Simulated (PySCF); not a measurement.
HBeFS (SMILES [F][Be][SH]), singlet, at a GFN2-xTB geometry (such geometries of metal compounds can be far from the true shape); CASSCF(6,4)/6-31G* in PySCF.

This input is right and runs as meant.

Input for PySCF:
```python
from pyscf import gto, scf, mcscf
import numpy

mol = gto.M(
    atom='''
Be   -0.19378566    0.26092117   -0.59978916
F    -0.62158271    0.96319449   -1.70069751
S     0.35490341   -0.49897120    1.06114908
H     0.69093246   -1.72889590    0.72704890
''',
    basis='6-31g*',
    verbose=4,
)

mf = scf.RHF(mol)
mf.kernel()
mc = mcscf.CASSCF(mf, 4, 6)
mc.fix_spin_(ss=0.0)
mc.kernel()
occ = numpy.linalg.eigvalsh(mc.fcisolver.make_rdm1(mc.ci, mc.ncas, mc.nelecas))[::-1]
ss = mc.fcisolver.spin_square(mc.ci, mc.ncas, mc.nelecas)[0]
print('natural occupations', occ.round(4), ' <S^2>', round(ss, 4))
```

It converges to -512.31054 Eh.

Edit:
```diff
 mc.fix_spin_(ss=0.0)
+mc.max_cycle_macro = 1
 mc.kernel()
```

**Question.** What does the program do after this edit?

**Answer.** max_cycle_macro is too small. The run doesn't converge: `1-step CASSCF not converged,   1 macro ( 21 JK   4 micro) steps`.

Edit:
```diff
 mf.kernel()
-mc = mcscf.CASSCF(mf, 4, 6)
+mc = mcscf.CASSCF(mf, 4, 7)
 mc.fix_spin_(ss=0.0)
```

**Question.** Predict the outcome of the edited job.

**Answer.** The active electrons leave an odd number for the core. The run stops with an error: `AssertionError`.

Edit:
```diff
 mf.kernel()
-mc = mcscf.CASSCF(mf, 4, 6)
+mc = mcscf.CASSCF(mf, 49, 6)
 mc.fix_spin_(ss=0.0)
```

**Question.** What happens when this is run?

**Answer.** The active space reaches past the basis. The run stops with an error: `AssertionError`.
